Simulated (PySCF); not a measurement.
Donors bound to Ga(H)3. Isolated molecules, 0 K electronic values unless said otherwise. One relaxed conformer stands for each flexible species; it need not be the lowest. Strings in code marks are SMILES.

Level of theory: PBE0-D3(BJ)/def2-TZVP // PBE0-D3(BJ)/def2-SVP in PySCF 2.14.0. All candidates: neutral, multiplicity 1. Excitations are Tamm–Dancoff values on a coarser integration grid. The basis has no diffuse functions, so Rydberg states are missing or too high.

| Quantity | Value |
|---|---|
| S1 excitation (TDA) | 6.64 eV |
| HOMO–LUMO gap | 7.83 eV |
| HOMO | -7.45 eV |

Task: Name which member has these values.
A) [Ga(H)3(NCH)]
B) [Ga(H)3(pyridine)]
C) [Ga(H)3(N(CH3)3)]
D) [Ga(H)3(CO)]

Result: C, [Ga(H)3(N(CH3)3)]. The others give [Ga(H)3(CO)]: 5.06 eV, 6.36 eV, -8.34 eV; [Ga(H)3(NCH)]: 5.32 eV, 6.45 eV, -7.58 eV; [Ga(H)3(pyridine)]: 4.38 eV, 5.24 eV, -7.19 eV
